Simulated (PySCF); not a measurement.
Compound: [W(SCN)(CO)5]-, C6NO5SW (charge -1 and singlet state).
Structure used (PBE0-D3(BJ)/def2-SVP), in Å, numbered top down from 1:
```xyz
14
C6NO5SW angstrom
W     -0.215   -0.216   -0.299
S     -0.271   -0.247    2.334
C      0.882    0.894    2.760
N      1.679    1.681    3.097
C     -0.207   -0.223   -2.279
O     -0.204   -0.229   -3.442
C      1.849   -0.221   -0.239
O      2.996   -0.232   -0.226
C     -2.267   -0.207   -0.291
O     -3.418   -0.200   -0.303
C     -0.204    1.848   -0.257
O     -0.205    2.995   -0.256
C     -0.218   -2.268   -0.276
O     -0.216   -3.419   -0.280
```

Computed, not measured: PBE0-D3(BJ)/def2-SVP geometry optimisation, gas phase, def2 core potentials past Kr in PySCF.

Q: Which atoms are bound to W1, and at what distances?

A: 6 atoms: C5 1.980 Å, C9 2.052 Å, C13 2.052 Å, C11 2.065 Å, C7 2.065 Å, S2 2.634 Å. The nearest atom not counted as bound is O6, at 3.14 Å.

Q: List the angles at W1.

A: 
| angle | degrees | distance of the outer atoms (Å) |
| --- | --- | --- |
| S2–W1–C5 | 178.7 | 4.61 |
| C11–W1–C13 | 178.2 | 4.12 |
| C7–W1–C9 | 178.1 | 4.12 |
| C5–W1–C7 | 91.4 | 2.90 |
| C5–W1–C11 | 91.4 | 2.89 |
| C5–W1–C9 | 90.5 | 2.86 |
| C5–W1–C13 | 90.4 | 2.86 |
| C9–W1–C13 | 90.2 | 2.91 |
| C9–W1–C11 | 90.0 | 2.91 |
| C7–W1–C13 | 89.9 | 2.91 |
| C7–W1–C11 | 89.8 | 2.92 |
| S2–W1–C7 | 89.5 | 3.33 |
| S2–W1–C11 | 89.5 | 3.33 |
| S2–W1–C13 | 88.7 | 3.30 |
| S2–W1–C9 | 88.6 | 3.30 |

Q: What is the shape at W1?

A: Octahedral: the three widest angles are 178.7°, 178.2° and 178.1°, the others run from 88.6° to 91.4°. The W–C distances aren't all alike: 1.980 to 2.065 Å.

Q: What are the other bond lengths?

A: S2–C3 1.677 Å; C3–N4 1.170 Å; C5–O6 1.162 Å; C7–O8 and 3 like bonds 1.149 Å.

Q: Give some angles away from the centre.

A: W1–S2–C3 103.4°, S2–C3–N4 178.0°, W1–C5–O6 179.9°, W1–C7–O8 178.9°.

Point group: Cs (tolerance 0.08 Å). Charge -1, singlet. Stationary, but not proved a minimum.

The run took 10 min of wall time on Arm Neoverse V1, one thread, no GPU, on a shared host, and the process peaked at 1.3 GiB of memory. That covers the optimisation of the geometry.
